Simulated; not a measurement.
Question: Species: U39+. Configuration: [Kr] 4d10 4f7 (the NIST ground configuration). All-electron calculation, Dirac Kohn-Sham, PBE, spin-unpolarised, spherical densities, point nucleus; open shells fill j = l - 1/2 first. Program: a radial shooting solver on a logarithmic mesh with Libxc functionals.

Spin-orbit splittings of the eigenvalues, e(l+1/2) - e(l-1/2), with zeta = 2 splitting/(2l+1) and mean radii in bohr:

shell  occ.  splitting (eV)  zeta (eV)  <r> j=l-1/2  <r> j=l+1/2
2p        6               ?          ?      0.04575      0.05598
3p        6           890.1      593.4       0.1377       0.1558
3d       10           180.8      72.33       0.1343       0.1397
4p        6           255.7      170.5       0.3062       0.3372
4d       10           49.66      19.86       0.3284       0.3371
4f        7           14.29      4.084       0.3126       0.3164

Estimate the 2p splitting.

Answer: 3832 eV (zeta = 2555 eV).

The calculation behind this took 0.12 s on one thread (processor not recorded).
